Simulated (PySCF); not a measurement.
**Lu(CN)3 relaxed at several levels**

Computed with PySCF 2.14.0, def2-SVP on the ligands, density fitting, scalar-relativistic core potentials, no spin-orbit coupling, vacuum. Each row is relaxed at its own level from the same template. Distances are means of the shortest metal–ligand contacts, charges and spins Mulliken's; removal energies are rigid, with the ligand's formal charge and no counterpoise, so too large; for an anion taken off a cation in vacuum most of it is the attraction of opposite charges, and multiply charged cations can part far more cheaply with an electron moved from ligand to metal. lcecp potentials hold a fixed number of 4f electrons in the core, out of states, spins and gaps.

```csv
level,basis on the metal,point group,M–CN (Å),charge on M (e),removal of one CN (eV),"strongest infrared band, degenerate modes summed (cm⁻¹)",unstable modes (below −25 cm⁻¹)
PBE0,lcecp-1-SVP with ECP60,D3h,2.291,1.34,9.23,2290,0
```

**Question.** What does the calculation give for r2SCAN, lcecp-1-SVP with ECP60?

**Answer.** point group: D3h, M–CN (Å): 2.295, charge on M (e): 1.34, removal of one CN (eV): 9.18, unstable modes (below −25 cm⁻¹): not given.
```xyz
7

Lu    0.0000    0.0000    0.0000
C     2.2952    0.0000    0.0000
N     3.4664    0.0000    0.0000
C    -1.1476    1.9877    0.0000
N    -1.7332    3.0020    0.0000
C    -1.1476   -1.9877    0.0000
N    -1.7332   -3.0020    0.0000
```

One start shape was tried for each, so a minimum needn't be the lowest isomer.

Time and hardware: 7 timed runs behind this (inputs of 7 atoms) took 1.7 to 70 s of wall time each (median 33 s), on 2 threads of Arm Neoverse V1 or Intel Xeon Platinum 8259CL (Skylake/Cascade Lake). The hosts were shared with other jobs.
